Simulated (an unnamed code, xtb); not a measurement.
Final energies of C3H10Si, multiplicity 1 in kcal/mol relative to the start "C[SiH](C)C", each level at its own relaxed geometry (xtb for GFN2-xTB, else the unnamed code in def2-TZVP; the unnamed code runs restricted). These are local relaxations, not a global search.

Each isomer stands in the conformation that its start led to.

The structure taken as zero, at PBE0/def2-TZVP:

```xyz
14

C     -1.1071    -1.1911    -0.7280
C      1.5246    -0.5516     0.7387
C     -0.5616     1.6674     0.2806
Si     0.2087     0.1091    -0.4219
H     -1.8690    -0.8249    -1.4208
H     -0.6728    -2.0972    -1.1581
H     -1.6075    -1.4692     0.2038
H      1.9963    -1.4486     0.3296
H      2.3091     0.1904     0.9078
H      1.0952    -0.8123     1.7102
H     -1.0473     1.4665     1.2397
H      0.1932     2.4410     0.4432
H     -1.3158     2.0743    -0.3978
H      0.8541     0.4464    -1.7270
```
Charge 0, spin multiplicity 1.

```json
[
 {"start": "CC(C)[SiH3]", "ends at PBE0 as": "same bonds (Cs)", "GFN2-xTB": "-8.7", "PBE": "23.7", "PBE0": "23.8"},
 {"start": "CCC[SiH3]", "ends at PBE0 as": "same bonds (Cs)", "GFN2-xTB": "-9.0", "PBE": "22.3", "PBE0": "22.4"},
 {"start": "C[SiH](C)C", "ends at PBE0 as": "same bonds (C3v)", "GFN2-xTB": "0.0", "PBE": "0.0", "PBE0": "0.0"},
 {"start": "CC[SiH2]C", "ends at PBE0 as": "same bonds (Cs)", "GFN2-xTB": "-3.6", "PBE": "12.6", "PBE0": "12.7"}
]
```
